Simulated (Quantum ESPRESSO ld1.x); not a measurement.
Results of a calculation; reference values are marked as such.
The americium ion Am45+, 50 electrons, occupied as [Kr] 4d10 4f4.

Level of theory: Dirac Kohn-Sham, PW91, spin-unpolarised, spherical densities, point nucleus; open shells are shared between the two j in proportion to 2j + 1 (ld1.x of Quantum ESPRESSO 7.5).

Energy parts (hartree):
| part | energy |
|---|---|
| total | -29250.90 |
| kinetic | 36880.15 |
| electron-nucleus | -72598.25 |
| Hartree | 6896.25 |
| exchange-correlation | -429.05 |

Orbitals (lengths in bohr, moments of r in powers of bohr; <r^-3> diverges for s and p1/2; r(90%) holds 90 % of the orbital's charge):
orbital,occ.,eigenvalue (hartree),r(90%),<r>,<r^-3>,small-component weight
1s1/2,2,-4679.0438,0.0241,0.01299,-,1.38e-01
2s1/2,2,-943.2277,0.0852,0.05370,-,3.27e-02
2p1/2,2,-912.7148,0.0736,0.04331,-,3.28e-02
2p3/2,4,-747.2897,0.0878,0.05397,39750,2.73e-02
3s1/2,2,-293.3960,0.206,0.1394,-,1.14e-02
3p1/2,2,-279.7288,0.198,0.1307,-,1.13e-02
3p3/2,4,-240.8336,0.224,0.1494,10150,9.74e-03
3d3/2,4,-219.8030,0.199,0.1285,1807,9.60e-03
3d5/2,6,-212.0484,0.206,0.1340,1366,9.21e-03
4s1/2,2,-122.9291,0.413,0.2903,-,4.62e-03
4p1/2,2,-116.7587,0.413,0.2864,-,4.53e-03
4p3/2,4,-105.0435,0.454,0.3170,3155,3.98e-03
4d3/2,4,-95.5197,0.449,0.3064,551.4,3.80e-03
4d5/2,6,-93.2434,0.460,0.3147,409.0,3.68e-03
4f5/2,1.71429,-81.4709,0.431,0.2878,110.6,3.37e-03
4f7/2,2.28571,-80.7871,0.435,0.2915,103.7,3.32e-03

The highest occupied level is 4f7/2 at -2198.3 eV. For comparison, the ionisation energy in NIST's Atomic Spectra Database is 2240 eV (theoretical). In exact Kohn-Sham theory the highest level is minus the ionisation energy; the functional's error, spin-orbit coupling or QED terms that a run lacks, the filling of open shells and the uncertainty of a tabulated value can all part the two.

Beside tabulated values, note that spin-unpolarised runs miss the spin-polarisation part of the exchange energy of open shells.

Run time: the calculation behind this took 1.4 s of wall time on one thread (processor not recorded).
